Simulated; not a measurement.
`CS[SiH2][GeH3]` + CH₃OH → `CO[SiH2][GeH3]` + CH₃SH  (ligand exchange at the Si–S bond)

Gas-phase electronic energies from the program, PBE0-D4/def2-TZVP geometries. CBS: MP2 limit from def2 TZ/QZ plus the TZ coupled-cluster correction, frozen cores. This one scheme is used for every species. Functionals use def2-TZVPP. For Ge outer-core shells are correlated without core-valence functions, which leaves a few kJ/mol of doubt a bond. Scalar relativity is left out up to krypton. Each species was taken in one conformer, which may not be the lowest.

(1) Is it downhill or uphill in electronic energy at CCSD(T)/CBS, and by how much? (Estimate.)

(2) What do these levels give: LDA (SPW92), BLYP-D4, r2SCAN-D4, B97M-V, CAM-B3LYP-D4, PBE-QIDH, LC-ωPBE, MP2/def2-SVP, CCSD(T)/def2-SVP, SCS-MP2/def2-TZVPP, CCSD/def2-TZVPP, HF/def2-QZVPP? (Estimate.)

Largest T1 diagnostic among the species: 0.012.

## Answers

(1) The calculation gave: Downhill: ΔE = -5.6 kcal/mol.

(2) The program gave: LDA (SPW92) -4.6, BLYP-D4 -6.2, r2SCAN-D4 -5.4, B97M-V -6.1, CAM-B3LYP-D4 -8.1, PBE-QIDH -5.0, LC-ωPBE -5.9, MP2/def2-SVP -5.7, CCSD(T)/def2-SVP -6.2, SCS-MP2/def2-TZVPP -7.2, CCSD/def2-TZVPP -7.3, HF/def2-QZVPP -10.6 kcal/mol.

From BLYP to BHLYP (50 % exact exchange), in def2-TZVPP and without D4, ΔE moves by −1.1 kcal/mol. Leaving LDA and LC-ωPBE aside and taking each functional with its dispersion term where it has one, the values, not all of them listed here, spread over 5.4 kcal/mol, from CAM-B3LYP-D4 to revPBE-D4. LDA lies −0.8 kcal/mol from PBE without D4.

Wall-clock times of runs on species here (6 to 12 atoms): revPBE-D4/def2-TZVPP single point (4 runs), 0.3 to 2.3 s each; CAM-B3LYP-D4/def2-TZVPP single point (4 runs), 0.45 to 4.2 s each; B97M-V/def2-TZVPP single point (4 runs), 0.9 to 11 s each; PBE0-D4/def2-TZVP vibrational analysis (4 runs), 7.5 s to 2.8 min each. They ran on 2 to 4 threads of Arm Neoverse V1 or Intel Xeon 6975P-C (where recorded). Some hosts were shared, so the times are rough. The program was a development build.
